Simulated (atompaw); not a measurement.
# Cutoff test, sulfur, PAW (atompaw)

atompaw 4.2.0.5 input, output lines left out:

```
S 16
LDA-PW scalarrelativistic loggrid 1500 logderivrange -3 5 201
3 3 0 0 0 0
3 1 4
0 0 0
c
c
v
c
v
1
1.65 1.65 1.20 0.95
y
-0.65
n
y
4.45
n
custom polynom gramschmidtortho sinc
bessel
1.65
1.65
1.65
1.65
```

The pseudo-atom Hamiltonian at the reference potential is diagonalised in spherical Bessel functions j_l(qr) that vanish at 20 bohr, with q² up to the cutoff. All-electron valence levels (Ry): 3s -1.2701, 3p -0.5223.

How do the lowest levels (Ry) of each channel move with the cutoff, and are there ghosts?

| cutoff (Ry) | s #1 | p #1 | d #1 | f #1 | Σ f·Δε (mRy) |
| --- | --- | --- | --- | --- | --- |
| 8 | -1.2585 | -0.4979 | 0.0716 | 0.1175 | 121.0 |
| 12 | -1.2640 | -0.5198 | 0.0716 | 0.1175 | 22.5 |
| 15 | -1.2668 | -0.5221 | 0.0715 | 0.1175 | 7.7 |
| 21 | -1.2698 | -0.5222 | 0.0715 | 0.1175 | 1.1 |
| 25 | -1.2700 | -0.5223 | 0.0715 | 0.1175 | 0.7 |
| 35 | -1.2700 | -0.5223 | 0.0715 | 0.1175 | 0.2 |
| 400 | -1.2701 | -0.5223 | 0.0715 | 0.1175 | 0.0 |

Result: no extra level below or beside the all-electron valence levels (s, p, d, f tested); 10 mRy is reached at 15 Ry and 1 mRy at 25 Ry.

The atompaw run behind this took 1.2 s of wall time on one thread (processor not recorded).
